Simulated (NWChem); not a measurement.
System: GaH2OF3; SMILES of its parts O.[F][Ga]([F])[F]

```xyz
7

Ga    -0.0069    -0.1610    -0.0950
F      1.5255     0.4281    -0.7090
F     -0.0875    -1.7863     0.5193
F     -1.4699     0.5712    -0.7242
O      0.0461     1.1075     1.5105
H     -0.7039     1.7156     1.4204
H      0.8527     1.6395     1.4282
```
Atoms are numbered in this order, from 1.

Level: PBE0/def2-SVP (NWChem), optimised geometry, unscaled harmonic frequencies. 

Q: List the harmonic frequencies with IR intensities, and the thermochemistry.

A: 
| frequency (cm⁻¹) | IR intensity (km/mol) |
|---|---|
| 87 | 0.3 |
| 121 | 13.6 |
| 175 | 3.3 |
| 182 | 33.7 |
| 218 | 96.0 |
| 254 | 89.7 |
| 378 | 19.3 |
| 553 | 288.6 |
| 657 | 7.9 |
| 659 | 0.6 |
| 742 | 105.4 |
| 753 | 98.6 |
| 1602 | 95.6 |
| 3789 | 97.5 |
| 3884 | 203.8 |

zero-point energy: 20.1 kcal/mol
thermal correction to the enthalpy at 298.15 K (with zero-point energy): 25.4 kcal/mol
heat capacity Cv: 23.2 cal/(mol K)
entropy at 298.15 K and 1 atm (symmetry number 1): 85.6 cal/(mol K)
dipole moment: 4.81 D

Rigid rotor and harmonic oscillator; modes under 100 cm⁻¹ make the entropy uncertain.
